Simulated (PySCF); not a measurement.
An unknown gives this computed stick spectrum. The calculation used PySCF, TDDFT PBE0/def2-SVPD, vertical, gas phase, core orbitals frozen in the response. Geometries: GFN2-xTB, one conformer each.

| state | E (eV) | f |
| --- | --- | --- |
| S1 | 4.60 | 0.0000 |
| S2 | 4.76 | 0.0014 |
| S3 | 4.76 | 0.267 |
| S4 | 6.53 | 0.941 |
| S5 | 6.90 | 0.0009 |
| S6 | 6.93 | 0.064 |

Triplets computed (Tamm–Dancoff): 3.02, 4.17 eV.

Task: Which structure fits?
A. `C=C(C)/C=C\C(=C)C`
B. `CC[C@@H](C)[C@@H](C)F`
C. `C/C=C/C#CC#N`
D. `C=NNC1CC1`

Result: C. Its S1, at 4.60 eV, is the lowest among the candidates; the nearest of the others has S1 at 5.00 eV. S1 is HOMO→LUMO+1 (55%), HOMO-1→LUMO (42%). Löwdin shares by element: HOMO carbon 71% or more (atoms not listed hold the other 29%); LUMO carbon 67% or more (atoms not listed hold the other 33%). At the same level the other candidates give, for their lowest levels:
- `C=C(C)/C=C\C(=C)C`: 5.00 eV (f 0.322); 5.33 eV (f 0.003); 6.26 eV (f 0.005); 6.29 eV (f 0.015); 6.43 eV (f 0.002); T1 3.31 eV; HOMO -6.65, LUMO -0.93 eV
- `C=NNC1CC1`: 5.44 eV (f 0.140); 5.58 eV (f 0.176); 6.05 eV (f 0.003); 6.12 eV (f 0.007); 6.31 eV (f 0.017); T1 3.57 eV; HOMO -5.94, LUMO 0.26 eV
- `CC[C@@H](C)[C@@H](C)F`: 8.34 eV (f 0.001); 8.60 eV (f 0.001); 8.74 eV (f 0.017); 8.87 eV (f 0.006); 8.94 eV (f 0.035); T1 8.20 eV; HOMO -8.71, LUMO 0.69 eV

Timing: 4 timed runs behind this (TDDFT PBE0/def2-SVPD; inputs of 12 to 20 atoms) took 43 s to 3.8 min of wall time each, on one thread of Intel Xeon at 2.5 GHz or Intel Xeon at 2.7 GHz (where recorded). Some hosts were shared with other jobs.
